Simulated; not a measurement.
A set of 12 reactions (ligand exchange), with CCSD(T)/CBS values in kJ/mol:

| reaction | ΔE |
| --- | --- |
| `C[N](C)[Hf]([OH])([Cl])[N](C)C` + CH₃OH → `C[O][Hf]([Cl])([N](C)C)[N](C)C` + H₂O | -11.8 |
| `[F][Ge]1([SiH3])[BH][CH2]1` + `[OH][Al]([Cl])[Cl]` → `[SiH3][O][Al]([Cl])[Cl]` + `[F][GeH]1[BH][CH2]1` | -81.2 |
| `F[SiH](Cl)[NH][GeH2][Cl]` + `OC(F)(F)F` → `FC(F)(F)[O][GeH2][Cl]` + `N[SiH](F)Cl` | -10.8 |
| `[CH3][AlH][GeH2][CH3]` + H–F → `[CH3][GeH2][F]` + `[CH3][AlH2]` | -33.9 |
| `BSC(=C)[SiH3]` + `[NH2][Ge][OH]` → `[NH2][Ge][O][SiH3]` + `BSC=C` | -104.2 |
| `C[Si](C)(O)Cl` + CH₃OH → `CO[Si](C)(O)Cl` + CH₄ | -115.9 |
| `F[SiH](Cl)C#[C][GeH3]` + HCl → `F[SiH](Cl)Cl` + `C#[C][GeH3]` | -59.0 |
| `C[O][Sn]([F])([F])[O]C` + H–F → `C[O][Sn]([F])([F])[F]` + CH₃OH | -18.9 |
| `C[S][Cd][F]` + CH₃OH → `C[O][Cd][F]` + CH₃SH | 90.7 |
| `F[SiH2]S[SiH](F)F` + `N=C=O` → `O=C=N[SiH2]F` + `F[SiH](F)S` | -32.7 |
| `[BH2][SbH][SiH3]` + `C=C[SiH2]N` → `BN[SiH2]C=C` + `[SiH3][SbH2]` | -122.5 |
| `[SiH3]OC[SiH2]S` + `OCS` → `SCO[SiH2]S` + `CO[SiH3]` | -118.5 |

Program: an electronic-structure code. Geometries: PBE0-D4/def2-TZVP. ΔE: electronic, gas phase. CCSD(T)/CBS adds triple-zeta CCSD(T) − MP2 to the extrapolated MP2 energy (def2 sets, frozen cores). This one scheme is used for every species. DFT in def2-TZVPP. B3LYP here is the variant with VWN-RPA as its local correlation; programs differ in this. Elements past krypton have def2 core potentials. For Cd, Ge, Hf, Sb, Sn outer-core shells are correlated without core-valence functions, which leaves a few kJ/mol of doubt a bond. Scalar relativity is left out up to krypton. One conformer a species, not always the lowest.

(1) Give the mean, mean absolute and largest difference (level minus CCSD(T)/CBS, kJ/mol) for: PBE-D4, ωB97X-V, ωB97M-V, PBE, r2SCAN, PBE0, B3LYP, SCS-MP2/def2-TZVPP, CCSD/def2-TZVPP, HF/def2-QZVPP, MP2/def2-QZVPP, HF/CBS(def2), MP2/CBS(def2), CCSD/CBS(def2). (Best estimate.)

The largest T1 diagnostic in the set is 0.018, for `N=C=O` (customary mark 0.02).

CCSD(T)/CBS is a level of theory with its own doubt, and the functionals carry their triple-zeta basis error, so these figures describe this set and don't rank the functionals.

## Answers

(1) The program gave:
```json
{"level": "PBE-D4", "mean": "5.2", "mean absolute": "7.8", "largest": "24.4"}
{"level": "ωB97X-V", "mean": "-3.8", "mean absolute": "4.8", "largest": "-16.6"}
{"level": "ωB97M-V", "mean": "-3.0", "mean absolute": "4.2", "largest": "-12.8"}
{"level": "PBE", "mean": "3.5", "mean absolute": "7.9", "largest": "22.5"}
{"level": "r2SCAN", "mean": "-2.5", "mean absolute": "4.8", "largest": "-11.7"}
{"level": "PBE0", "mean": "2.0", "mean absolute": "5.2", "largest": "12.3"}
{"level": "B3LYP", "mean": "-6.5", "mean absolute": "7.6", "largest": "-17.5"}
{"level": "SCS-MP2/def2-TZVPP", "mean": "-5.1", "mean absolute": "5.7", "largest": "-15.1"}
{"level": "CCSD/def2-TZVPP", "mean": "-3.5", "mean absolute": "4.0", "largest": "-8.0"}
{"level": "HF/def2-QZVPP", "mean": "-16.6", "mean absolute": "17.7", "largest": "-42.2"}
{"level": "MP2/def2-QZVPP", "mean": "-0.9", "mean absolute": "2.3", "largest": "-4.6"}
{"level": "HF/CBS(def2)", "mean": "-16.8", "mean absolute": "17.9", "largest": "-42.6"}
{"level": "MP2/CBS(def2)", "mean": "0.3", "mean absolute": "2.4", "largest": "6.0"}
{"level": "CCSD/CBS(def2)", "mean": "-1.8", "mean absolute": "2.2", "largest": "-5.2"}
```

Wall times of runs on species here (2 to 25 atoms): PBE-D4/def2-TZVPP single point (44 runs), 0.2 to 9.5 s each on 2 to 4 threads, plus one NVIDIA H100 GPU for 6 of the runs; B97M-V/def2-TZVPP single point (38 runs), 0.45 to 26 s each on 2 to 4 threads, plus one NVIDIA H100 GPU for 3 of the runs; CCSD(T)/def2-QZVPP single point (9 runs), 0.75 s to 6.2 min each on 2 to 4 threads, plus one NVIDIA H100 GPU for one of the runs; wB97M-V/def2-TZVPP single point (44 runs), 0.55 to 31 s each on 2 to 4 threads, plus one NVIDIA H100 GPU for 6 of the runs; PBE0-D4/def2-TZVP relaxation (44 runs), 0.65 s to 5.1 min each on 2 to 4 threads, plus one NVIDIA H100 GPU for 8 of the runs; PBE0-D4/def2-TZVP vibrational analysis (36 runs), 0.8 s to 5.3 min each on 2 to 4 threads, plus one NVIDIA H100 GPU for 3 of the runs. They ran on various AMD EPYC, Arm Neoverse and Intel Xeon processors (where recorded). Some hosts and some GPUs were shared with other jobs. The program was a development build.
